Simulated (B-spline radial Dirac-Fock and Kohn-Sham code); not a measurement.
## Th: non-radiative channels of the K vacancy

System: atomic thorium, [Rn] 5f2 6d2 (an excited configuration).

Calculated with an atomic code on a B-spline grid, using a relativistic independent-particle model: LDA orbitals of the hole state, radiative multipoles to third order, Auger rates from the Coulomb interaction with a continuum orbital, Dirac-Fock energies. Kinetic energies are configuration averages from the vacuum level; the two-hole energies are estimated from single-hole states. The rates lack the Breit term, which in heavy atoms raises K-L1L1 and K-L1L2.

```tsv
transition	kinetic energy (eV)	width (meV)	share (%)
K-L1L1	68396.0	191	9.6
K-L1L2	69185.8	299	15.1
K-L1L3	72613.0	175	8.8
K-L2L3	73335.5	387	19.5
K-L3L3	76756.6	128	6.4
K-L1M1	83869.8	78.0	3.9
K-L1M2	84206.0	69.5	3.5
K-L2M3	85784.2	79.6	4.0
K-L3M2	88381.9	69.1	3.5
K-L3M3	89186.3	53.1	2.7
```

The listed channels hold 77 % of the non-radiative rate. Summed by principal shells, of 1.98 eV in all: KLL 60.5 %, KLM 26.2 %, KLN 6.7 %, KMM 2.7 %, KLO 1.6 %, KMN 1.4 %.
